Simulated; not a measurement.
Ru(C5H4Me)(CO)2(CHO) (C₉H₈O₃Ru) was relaxed with PBE-D4 (def2-SVP) in these states: neutral singlet, neutral triplet. The geometries follow in no particular order.

In the def2 sets Ru takes a core potential; there is no spin–orbit coupling.

A:

| atom | x (Å) | y (Å) | z (Å) |
| --- | --- | --- | --- |
| Ru1 | -0.4263 | 0.5048 | -0.6497 |
| C2 | 1.0089 | -0.7971 | 0.8468 |
| C3 | 2.0652 | -1.7272 | 0.3461 |
| C4 | 1.1483 | 0.6194 | 1.0662 |
| C5 | -0.0906 | 1.1340 | 1.6082 |
| C6 | -1.0244 | 0.0711 | 1.6067 |
| C7 | -0.3638 | -1.1112 | 1.0956 |
| H8 | 1.6202 | -2.6082 | -0.1552 |
| H9 | 2.6946 | -2.0946 | 1.1844 |
| H10 | 2.7333 | -1.2244 | -0.3814 |
| H11 | 2.0784 | 1.1902 | 0.9452 |
| H12 | -0.2801 | 2.1670 | 1.9226 |
| H13 | -2.0792 | 0.1402 | 1.8984 |
| H14 | -0.8176 | -2.1058 | 1.0001 |
| C15 | 0.2914 | -0.4847 | -2.2385 |
| O16 | 0.1236 | -0.7081 | -3.3819 |
| C17 | -0.2643 | 2.1684 | -1.4749 |
| O18 | -0.1374 | 3.2250 | -1.9508 |
| C19 | -2.4013 | 0.5791 | -0.9394 |
| O20 | -3.4054 | 0.7308 | -0.2898 |
| H21 | -2.4735 | 0.3313 | -2.0587 |

B:

Cartesian coordinates in Å:
```
Ru -0.622 0.353 0.527
C 0.958 -0.924 -0.634
C 2.147 -1.614 -0.036
C -0.326 -1.497 -0.883
C -1.146 -0.501 -1.535
C -0.353 0.673 -1.728
C 0.932 0.435 -1.144
H 2.778 -0.913 0.542
H 2.780 -2.045 -0.841
H 1.843 -2.442 0.633
H -0.636 -2.514 -0.613
H -2.182 -0.639 -1.867
H -0.681 1.613 -2.186
H 1.769 1.144 -1.124
C 0.324 0.490 2.127
O 0.952 0.535 3.108
C -2.195 -0.067 1.425
O -3.182 -0.373 1.966
C -0.988 2.376 0.721
O -0.357 3.217 0.117
H -1.815 2.694 1.426
```

Task: Judge from the bond lengths which geometry belongs to which state (an estimate).

Result: A is the neutral triplet (Ru1–C15 2.005 Å, Ru1–C2 2.448 Å, Ru1–C7 2.379 Å); B is the neutral singlet (Ru1–C15 1.864 Å, Ru1–C2 2.340 Å, Ru1–C7 2.284 Å).

At PBE0-D4/def2-TZVP a singlet lies 2.38 eV below the neutral triplet.

Timing: of two timed runs behind this (PBE-D4/def2-SVP relaxation; inputs of 21 atoms), the shorter took 59 s of wall time and the longer 4.3 min, on 4 threads of Arm Neoverse V1. Launch command: `dft run in.yaml --threads 4 --pin off --events-out ev --progress --plain --max-ram 6963MiB`. The hosts were shared with other jobs. The program was a development build.
